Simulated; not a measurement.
All-electron atom: Ti V in [Ar] (the NIST ground configuration).

Calculated with a radial shooting solver on a logarithmic mesh with Libxc functionals: Dirac Kohn-Sham, exchange-only LDA, spin-unpolarised, spherical densities, finite nucleus; Fermi nuclear charge, rms radius 3.5921 fm.

Energy parts (eV):
part                  energy
total             -23041.550
kinetic            23287.756
electron-nucleus  -53978.066
Hartree             8654.608
exchange           -1005.848

Orbitals (lengths in bohr, moments of r in powers of bohr; r(90%) holds 90 % of the orbital's charge):
| orbital | occ. | eigenvalue (eV) | r(90%) | <r> | small-component weight |
|---|---|---|---|---|---|
| 1s1/2 | 2 | -4906.520 | 0.125 | 0.06974 | 6.18e-03 |
| 2s1/2 | 2 | -588.7805 | 0.506 | 0.3257 | 1.07e-03 |
| 2p1/2 | 2 | -500.9526 | 0.475 | 0.2886 | 1.06e-03 |
| 2p3/2 | 4 | -495.2065 | 0.479 | 0.2913 | 1.04e-03 |
| 3s1/2 | 2 | -111.7430 | 1.45 | 0.9777 | 2.39e-04 |
| 3p1/2 | 2 | -88.0611 | 1.56 | 1.025 | 2.12e-04 |
| 3p3/2 | 4 | -87.3208 | 1.57 | 1.032 | 2.10e-04 |

The highest occupied level is 3p3/2 at -87.321 eV. Summed over all electrons, <r^2> = 10.50 bohr^2, which gives a Langevin (diamagnetic) susceptibility term of -8.31 x 10^-6 cm^3/mol. For comparison, the ionisation energy in NIST's Atomic Spectra Database is 99.30 eV (measured). In exact Kohn-Sham theory the highest level is minus the ionisation energy, but local and semilocal functionals leave it too shallow, through self-interaction and a potential that decays too fast; potentials with the right tail come closer.

Run on one thread of a shared host, so times are rough (Arm Neoverse V2): 0.05 s of CPU time, 0.05 s wall, 14 iterations on 2189 mesh points.
